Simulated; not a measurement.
Reactions of C$_{3}$H$_{9}$BSi (`C=CBC[SiH3]`).

Program: an electronic-structure code. Geometries: PBE0-D4/def2-TZVP. ΔE: electronic, gas phase. CBS: MP2 limit from def2 TZ/QZ plus the TZ coupled-cluster correction, frozen cores. This one scheme is used for every species. Functionals use def2-TZVPP. For As, Br, Se outer-core shells are correlated without core-valence functions, which leaves a few kJ/mol of doubt a bond. Scalar relativity is left out up to krypton. Each species was taken in one conformer, which may not be the lowest.

```
                                                       reaction  CCSD/CBS(def2) (eV)  B2PLYP (eV)  PBE0-D4 (eV)  CCSD(T)/CBS(def2) (eV)
                                `C=CBC[SiH3]` → `BC(=C)C[SiH3]`                 0.57         0.56          0.58                    0.57
            `C=CBC[SiH3]` + `[AsH3]` → `[SiH3]CB[AsH2]` + `C=C`                -0.04         0.00         -0.03                   -0.04
                                `C=CBC[SiH3]` → `C=C([SiH3])BC`                 0.09         0.08          0.09                    0.09
                      `C=CBC[SiH3]` + H₂S → `[SiH3]CBS` + `C=C`                -0.74        -0.77         -0.77                   -0.75
                 `C=CBC[SiH3]` + H₂Se → `C=CB[SeH]` + `C[SiH3]`                -0.78        -0.83         -0.79                   -0.79
                     `C=CBC[SiH3]` + HBr → `C=CBBr` + `C[SiH3]`                -0.83        -0.88         -0.81                   -0.82
                  `C=CBC[SiH3]` + `SSS` → `[SiH3]CSSS` + `BC=C`                 0.63         0.60          0.63                    0.60
                        `C=CBC[SiH3]` + H₂ → `BC[SiH3]` + `C=C`                -0.02        -0.02          0.06                    0.04
                  `C=CBC[SiH3]` + `C=N` → `C=NBC[SiH3]` + `C=C`                -0.84        -0.94         -0.93                   -0.84
`C=CBC[SiH3]` + `O[Si](F)(F)F` → `C=CO[Si](F)(F)F` + `BC[SiH3]`                 0.98         0.93          0.93                    0.99
```

Largest T1 diagnostic: 0.014, for `C=NBC[SiH3]`.

Wall times of runs on species here (2 to 14 atoms): PBE0-D4/def2-TZVPP single point (22 runs), 0.05 to 6.5 s each on 2 to 4 threads; PBE0-D4/def2-TZVP relaxation (22 runs), 0.15 s to 1.9 min each on 2 to 4 threads, plus one NVIDIA H100 GPU for one of the runs; CCSD(T)/def2-TZVPP single point (22 runs), 0.1 s to 7.6 min each on 2 to 4 threads, plus one NVIDIA H100 GPU for one of the runs; PBE0-D4/def2-TZVP vibrational analysis (18 runs), 0.15 s to 3.5 min each on 2 to 4 threads. They ran on various AMD EPYC, Arm Neoverse and Intel Xeon processors (where recorded). Some hosts and some GPUs were shared, and the program was a development build.
